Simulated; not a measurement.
`C[O][Ti]([OH])([F])[F]` + `N=CCO` → `COCC=N` + `[OH][Ti]([OH])([F])[F]`  (substitution at a C–O bond)

Gas-phase electronic energies from the program, PBE0-D4/def2-TZVP geometries. CBS: MP2 limit from def2 TZ/QZ plus the TZ coupled-cluster correction, frozen cores. DFT in def2-TZVPP. B3LYP here is the variant with VWN-RPA as its local correlation; programs differ in this. For Ti outer-core shells are correlated without core-valence functions, which leaves a few kJ/mol of doubt a bond. Scalar relativity is left out up to krypton. One conformer a species, not always the lowest.

Q: Is it downhill or uphill in electronic energy at CCSD(T)/CBS, and by how much? (Best estimate.)

A: the program gave: Uphill: ΔE = +0.24 eV.

Q: What do these levels give: PBE-D4, PBE0-D4, B3LYP-D4, ωB97M-V, B2PLYP, B3LYP, HF/def2-TZVPP, MP2/def2-TZVPP, CCSD/def2-TZVPP, CCSD(T)/def2-TZVPP, SCS-MP2/def2-QZVPP, HF/CBS(def2)? (Best estimate.)

A: The calculation gave: PBE-D4 0.28, PBE0-D4 0.27, B3LYP-D4 0.26, ωB97M-V 0.21, B2PLYP 0.27, B3LYP 0.27, HF/def2-TZVPP 0.21, MP2/def2-TZVPP 0.25, CCSD/def2-TZVPP 0.21, CCSD(T)/def2-TZVPP 0.23, SCS-MP2/def2-QZVPP 0.23, HF/CBS(def2) 0.21 eV.

Largest T1 diagnostic among the species: 0.023, so the coupled-cluster value is less sure than usual.

Wall-clock times of runs on species here: PBE0-D4/def2-TZVP vibrational analysis (2 runs), 31 s to 1.7 min each. They ran on 2 threads of AMD EPYC 7R13 or Arm Neoverse V1, plus one NVIDIA H100 GPU for one of the runs. Shared hosts and GPUs; development build.
